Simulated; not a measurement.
Gas-phase electronic energies from the program, PBE0-D4/def2-TZVP geometries. CCSD(T)/CBS adds triple-zeta CCSD(T) − MP2 to the extrapolated MP2 energy (def2 sets, frozen cores). This one scheme is used for every species. Functionals use def2-TZVPP. For Ga outer-core shells are correlated without core-valence functions, which leaves a few kJ/mol of doubt a bond. Scalar relativity is left out up to krypton. One conformer a species, not always the lowest. Close contacts that the SMILES don't draw, and that count in the energies: S···Ga 2.84 Å in `[CH3][GaH][SiH2]S`.

Consider the hydrogenolysis of a Ga–Si bond: `[CH3][GaH][SiH2]S` + H₂ → `[CH3][GaH2]` + `[SiH3]S`.

`[CH3][GaH][SiH2]S`:

```xyz
11

C     0.989    1.192    1.360
Ga    0.538    0.541   -0.440
Si   -1.565   -0.470   -0.821
S    -0.266   -2.181   -0.256
H     1.979    0.845    1.660
H     0.257    0.866    2.100
H     1.003    2.286    1.355
H     1.561    0.449   -1.630
H    -2.222   -0.779   -2.119
H    -2.594   -0.480    0.253
H     0.320   -2.270   -1.462
```

H₂:

Cartesian coordinates in Å:
```
H 0.314 -0.192 -0.058
H -0.314 0.192 0.058
```

`[CH3][GaH2]`:

```xyz
7

C    -0.409   -0.471    0.656
Ga    0.453    0.551   -0.786
H     0.170   -0.340    1.576
H    -1.428   -0.136    0.852
H    -0.417   -1.540    0.434
H     1.725   -0.026   -1.512
H    -0.094    1.962   -1.220
```

`[SiH3]S`:

Cartesian coordinates in Å:
```
Si 0.425 0.294 -0.108
S -1.653 -0.197 -0.020
H 1.034 0.342 1.246
H 0.473 1.637 -0.732
H 1.182 -0.678 -0.937
H -1.460 -1.398 0.551
```

| level | ΔE (kJ/mol) |
| --- | --- |
| PBE-D4 | 17.6 |
| r2SCAN-D4 | 7.6 |
| ωB97X-V | -11.1 |
| MP2/def2-TZVPP | 0.2 |
| SCS-MP2/def2-TZVPP | -11.6 |
| CCSD/def2-TZVPP | -13.2 |
| CCSD(T)/def2-TZVPP | -3.5 |
| CCSD/CBS(def2) | -9.4 |

What does CCSD(T)/CBS give? (Best estimate.)

Computed: +0.2 kJ/mol. The listed levels differ from it by 17.4, 7.4, -11.3, 0.0, -11.8, -13.4, -3.7, -9.6 kJ/mol.

Largest T1 diagnostic among the species: 0.013.

In def2-TZVPP, CCSD(T) changes the Hartree–Fock value by +51.3 kJ/mol (the triples alone add +9.6 kJ/mol) and MP2 changes it by +55.1 kJ/mol. The D4 term adds +15.5 kJ/mol with B3LYP and +8.6 kJ/mol with PBE0; it sums over pairs of atoms, weighted by their polarisabilities, and B3LYP, whose exchange is more repulsive, gets the larger term.

B3LYP here is the variant with VWN-RPA as its local correlation; programs differ in this.

CCSD(T)/CBS has its own doubt, a few kJ/mol and more with outer-core shells, so smaller differences from it don't rank the levels.

Wall times of runs on species here (2 to 11 atoms): PBE-D4/def2-TZVPP single point (4 runs), 0.1 to 2.4 s each on 2 to 4 threads; PBE0-D4/def2-TZVPP single point (4 runs), 0.05 to 3.3 s each on 2 to 4 threads; r2SCAN-D4/def2-TZVPP single point (4 runs), 0.2 to 4.8 s each on 2 to 4 threads; PBE0-D4/def2-TZVP relaxation (4 runs), 0.15 to 48 s each on 2 to 4 threads; CCSD(T)/def2-TZVPP single point (4 runs), 0.1 s to 2.3 min each on 2 to 4 threads; PBE0-D4/def2-TZVP vibrational analysis (3 runs), 0.15 to 51 s each on 2 threads. The processor was Arm Neoverse V2 (where recorded). Some hosts were shared with other jobs. The program was a development build.
